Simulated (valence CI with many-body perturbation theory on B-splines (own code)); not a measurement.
A CI+MBPT run for Bh65+

Calculated by valence CI with perturbative core correlation (CI+MBPT): six valence electrons over a frozen Dirac-Fock core [Kr], a basis of 7 s, 7 p, 8 d, 6 f, 4 g, 1 h functions for each j, with the one-electron correlation potential Σ1 (screened to all orders), the two-electron term Σ2, the three-electron term Σ3, Breit, model QED; selected single and double excitations, second order for the rest, scaled by the run's own slope (own B-spline code, finite nucleus).

Command, and the settings that its task file holds:

```sh
python run_cv.py task.json out
```

```
atom Bh  Z=107  mass_number=270  rms_radius_fm=5.9733
core [Kr]
valence 4d6
avg = 1
basis = M
breit = 1
cap = 60000
capref = 1200
cscale = 1
de = 0.0
dress = 0
eps = 2e-08
extrap = 1
h = 0.27
hh = 1
l2 = 3
lcore = 6
maxit = 60
n2 = 5
natural = 1
nlev = 35
nno = [4, 4, 5, 4, 3, 1]
nroot = 26
nsp = [3, 3, 3, 2, 1, 0]
pt2 = 1
qed = 1
rpa = 1
s1 = 1
s2 = 1
s3 = 1
screen = 1
tol = 2e-05
whole = 1
```

(1) Roughly how long does this run take on one core of Intel(R) Xeon(R) Processor @ 2.30GHz, and how much memory?

Log. The first blocks belong to the next ion, which gives the ionisation energy. Fields: 2J, parity (1 odd), roots, reference size, generating configurations, candidates as configurations/state functions, variational space P, stored matrix elements, Davidson steps; e2 is the range of second-order energies in hartree. The first line gives the box (bohr), its intervals, the orbitals and the steps of their self-consistent field. Window is the range of levels sought, series limit the energy at which the first omitted orbital would enter, core excitation an estimate of the first excitation out of the core, left out the lowest levels not solved, and shifts from estimates the range by which levels moved from their first estimate, all in cm⁻¹.

```
rmax 2.3 intervals 55 orbitals 59 references ['4d6', '4d5 4f', '4d4 4f2', '4d5 5s', '4d3 4f3'] scf 4 t 1.0
2J=5 par=0 roots 2 ref 10 generators 3 cand 3466/45082 P 613/5977 nnz 9e+06 it 5
2J=5 par=0 roots 2 ref 10 generators 9 cand 10981/364301 P 1919/25304 nnz 1.3e+08 it 5
   second order: generators 13 cand 13574/456772 e2 -0.00019 -0.00011
reference levels 2432, estimated 29, window 1914512 1/cm; series limit 22608566, core excitation 2393140
2J=8 par=0 roots 5 ref 321 generators 9 cand 17664/1566643 P 549/11952 nnz 3.2e+07 it 5
2J=8 par=0 roots 5 ref 321 generators 12 cand 17264/1557474 P 1446/31114 nnz 1.9e+08 it 8
   second order: generators 15 cand 20233/1971526 e2 -0.00277 -0.00186
2J=4 par=0 roots 5 ref 273 generators 10 cand 17755/1207737 P 634/11959 nnz 3.1e+07 it 5
2J=4 par=0 roots 5 ref 273 generators 13 cand 17285/1198539 P 1750/32264 nnz 1.9e+08 it 7
   second order: generators 14 cand 16169/1178234 e2 -0.00191 -0.00125
2J=0 par=0 roots 4 ref 76 generators 11 cand 16876/276351 P 2291/11999 nnz 2.4e+07 it 5
2J=0 par=0 roots 4 ref 76 generators 13 cand 15079/266920 P 3514/23635 nnz 5.3e+07 it 5
   second order: generators 17 cand 16214/292324 e2 -0.00023 -0.00012
2J=6 par=0 roots 5 ref 300 generators 8 cand 15597/1429425 P 438/11948 nnz 3.4e+07 it 5
2J=6 par=0 roots 5 ref 300 generators 10 cand 16114/1449983 P 1136/30397 nnz 2e+08 it 7
   second order: generators 12 cand 20062/1863109 e2 -0.00247 -0.00174
2J=2 par=0 roots 3 ref 168 generators 6 cand 13870/681821 P 755/11995 nnz 3.2e+07 it 5
2J=2 par=0 roots 3 ref 168 generators 10 cand 15760/777598 P 2032/31575 nnz 1.8e+08 it 8
   second order: generators 11 cand 15254/763624 e2 -0.00057 -0.00040
2J=10 par=0 roots 2 ref 272 generators 5 cand 13132/1309433 P 490/11987 nnz 3.5e+07 it 4
2J=10 par=0 roots 2 ref 272 generators 9 cand 16012/1492063 P 1233/29610 nnz 1.9e+08 it 5
   second order: generators 9 cand 15269/1474440 e2 -0.00174 -0.00173
2J=12 par=0 roots 2 ref 232 generators 5 cand 13008/1168841 P 619/11990 nnz 3.5e+07 it 5
2J=12 par=0 roots 2 ref 232 generators 9 cand 15779/1322855 P 1583/29980 nnz 1.9e+08 it 5
   second order: generators 11 cand 19464/1655952 e2 -0.00104 -0.00103
left out: unestimated 2787621, estimated 2117662, shifts from estimates -379 to 832
operators 4.0
```

The Davidson iterations converged.

No measured spectrum was set against this ion. As an estimate, large intervals hold to a few tenths of a per cent, small ones and those within an open d or f shell to about a per cent. Among the levels kept, up to 560 cm⁻¹ of a level comes from second order outside the variational space, and about a tenth of that is noise between levels of different J, which matters for small intervals. The list stops below the first excitations out of the core. Only levels of the ground parity were solved; by the run's estimate the other parity begins above the list, which can be wrong where configurations are misplaced.

```yaml
Valence_energy: -1079.199 hartree
Ionisation_energy: "4577.8 eV (NIST: 4580 ± 30 eV (theoretical))"
Reference_configurations_for_the_orbitals: 4d6, 4d5 4f, 4d4 4f2, 4d5 5s, 4d3 4f3
Radial_orbitals: 59
Box_radius: 2.263 bohr
Largest_variational_space: 32264
Lowest_levels: (4d3/2^4 4d5/2^2) J=4 0.00, (4d3/2^4 4d5/2^2) J=2 5.17, (4d3/2^4 4d5/2^2) J=0 18.45, (4d3/2^3 4d5/2^3) J=3 [a] 118.44, (4d3/2^3 4d5/2^3) J=4 [a] 118.68, (4d3/2^3 4d5/2^3) J=1 [a] 121.70, (4d3/2^3 4d5/2^3) J=5 124.15, (4d3/2^3 4d5/2^3) J=6 124.51, (4d3/2^3 4d5/2^3) J=2 [a] 128.66, (4d3/2^3 4d5/2^3) J=3 [b] 129.84, (4d3/2^3 4d5/2^3) J=0 134.63, (4d3/2^3 4d5/2^3) J=1 [b] 138.91, (4d3/2^3 4d5/2^3) J=4 [b] 139.29, (4d3/2^3 4d5/2^3) J=3 [c] 139.82 eV
```

Levels are named by their leading jj configuration (3d3/2^4 stands for four electrons in 3d with j = 3/2), which in mixed levels can hold well under half, so a name can repeat and another be missing. Letters in brackets count levels of one name in rising energy.

## Answers

(1) 15 min on 1 thread of Intel(R) Xeon(R) Processor @ 2.30GHz, with other jobs on the host, peak memory 1.7 GiB.
